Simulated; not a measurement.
The numbers below are computed, except where a source is named.
All-electron atom: Tm3+ in [Kr] 4d10 4f12 5s2 5p5.75 5f0.25 (fractional occupations, a model configuration). Level of theory: Dirac Kohn-Sham, BLYP, spin-unpolarised, spherical densities, point nucleus; open shells fill j = l - 1/2 first (a radial shooting solver on a logarithmic mesh with Libxc functionals).

Unscreened Slater integrals over Kohn-Sham orbitals (hartree). Large and small components are both included. Empty in this configuration: 5f7/2.

integral,value
"F0(5f5/2,5f5/2)",0.19536
"F2(5f5/2,5f5/2)",0.10528
"F4(5f5/2,5f5/2)",0.069683
"F0(5f5/2,4f7/2)",0.25498
"F2(5f5/2,4f7/2)",0.022126
"F4(5f5/2,4f7/2)",0.0078222
"G2(5f5/2,4f7/2)",0.0075665
"G4(5f5/2,4f7/2)",0.0052887
"G6(5f5/2,4f7/2)",0.0039363
"F0(5f5/2,4f5/2)",0.25513
"F2(5f5/2,4f5/2)",0.021705
"F4(5f5/2,4f5/2)",0.0076723
"G0(5f5/2,4f5/2)",0.0083413
"G2(5f5/2,4f5/2)",0.0075432
"G4(5f5/2,4f5/2)",0.0052572
"F0(5f5/2,5p3/2)",0.24801
"F2(5f5/2,5p3/2)",0.047883
"G2(5f5/2,5p3/2)",0.012879
"G4(5f5/2,5p3/2)",0.0089655
"F0(5f5/2,5f7/2)",0.19501
"F2(5f5/2,5f7/2)",0.10510
"F4(5f5/2,5f7/2)",0.069588
"G2(5f5/2,5f7/2)",0.10509
"G4(5f5/2,5f7/2)",0.069584
"G6(5f5/2,5f7/2)",0.051259
"F0(4f7/2,4f7/2)",1.2404
"F2(4f7/2,4f7/2)",0.58163
"F4(4f7/2,4f7/2)",0.36335
"F6(4f7/2,4f7/2)",0.26096
"F0(4f7/2,4f5/2)",1.2505
"F2(4f7/2,4f5/2)",0.58685
"F4(4f7/2,4f5/2)",0.36671
"G2(4f7/2,4f5/2)",0.58517
"G4(4f7/2,4f5/2)",0.36571
"G6(4f7/2,4f5/2)",0.26270
"F0(4f7/2,5p3/2)",0.75678
"F2(4f7/2,5p3/2)",0.25194
"G2(4f7/2,5p3/2)",0.12787
"G4(4f7/2,5p3/2)",0.098994
"F0(4f7/2,5f7/2)",0.25450
"F2(4f7/2,5f7/2)",0.022303
"F4(4f7/2,5f7/2)",0.0080135
"F6(4f7/2,5f7/2)",0.0048960
"G0(4f7/2,5f7/2)",0.0088247
"G2(4f7/2,5f7/2)",0.0079577
"G4(4f7/2,5f7/2)",0.0055406
"G6(4f7/2,5f7/2)",0.0041191
"F0(4f5/2,4f5/2)",1.2609
"F2(4f5/2,4f5/2)",0.59226
"F4(4f5/2,4f5/2)",0.37021
"F0(4f5/2,5p3/2)",0.75912
"F2(4f5/2,5p3/2)",0.24954
"G2(4f5/2,5p3/2)",0.12418
"G4(4f5/2,5p3/2)",0.096574
"F0(4f5/2,5f7/2)",0.25466
"F2(4f5/2,5f7/2)",0.021895
"F4(4f5/2,5f7/2)",0.0078718
"G2(4f5/2,5f7/2)",0.0079017
"G4(4f5/2,5f7/2)",0.0054879
"G6(4f5/2,5f7/2)",0.0040774
"F0(5p3/2,5p3/2)",0.62686
"F2(5p3/2,5p3/2)",0.33805
"F0(5p3/2,5f7/2)",0.24718
"F2(5p3/2,5f7/2)",0.047271
"G2(5p3/2,5f7/2)",0.012274
"G4(5p3/2,5f7/2)",0.0086000
"F0(5f7/2,5f7/2)",0.19466
"F2(5f7/2,5f7/2)",0.10493
"F4(5f7/2,5f7/2)",0.069497
"F6(5f7/2,5f7/2)",0.051204

Timing: the calculation behind this took 0.18 s (wall time) on one thread (processor not recorded).
